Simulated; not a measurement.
Gas-phase electronic energies from the program, PBE0-D4/def2-TZVP geometries. CBS: MP2 limit from def2 TZ/QZ plus the TZ coupled-cluster correction, frozen cores. Functionals use def2-TZVPP. B3LYP here is the variant with VWN-RPA as its local correlation; programs differ in this. For Ge outer-core shells are correlated without core-valence functions, which leaves a few kJ/mol of doubt a bond. Scalar relativity is left out up to krypton. One conformer a species, not always the lowest.

Consider the formal exchange of groups at the Si–N bond: `[SiH3]N[CH2][GeH3]` + `CN=C(F)F` → `FC(F)=N[SiH3]` + `CN[CH2][GeH3]`.

| level | ΔE (kcal/mol) |
| --- | --- |
| r2SCAN | -1.9 |
| B3LYP | -1.5 |
| HF/def2-TZVPP | -2.4 |
| SCS-MP2/def2-TZVPP | -1.8 |
| CCSD(T)/def2-TZVPP | -1.5 |
| MP2/def2-QZVPP | -2.0 |
| SCS-MP2/def2-QZVPP | -1.8 |
| CCSD/CBS(def2) | -1.4 |

Task: What does CCSD(T)/CBS give? (Best estimate.)

Result: the program gave: -1.4 kcal/mol. The listed levels differ from it by -0.5, -0.1, -1.0, -0.4, -0.1, -0.6, -0.4, 0.0 kcal/mol.

Largest T1 diagnostic among the species: 0.013.

CCSD(T)/CBS has its own doubt, a few kJ/mol and more with outer-core shells, so smaller differences from it don't rank the levels.

Wall-clock times of runs on species here (8 to 13 atoms): PBE0-D4/def2-TZVPP single point (4 runs), 2.9 to 4.4 s each; CCSD(T)/def2-TZVPP single point (4 runs), 2 to 5.4 min each. They ran on 2 to 4 threads of Arm Neoverse V1. The hosts were shared with other jobs. The program was a development build.
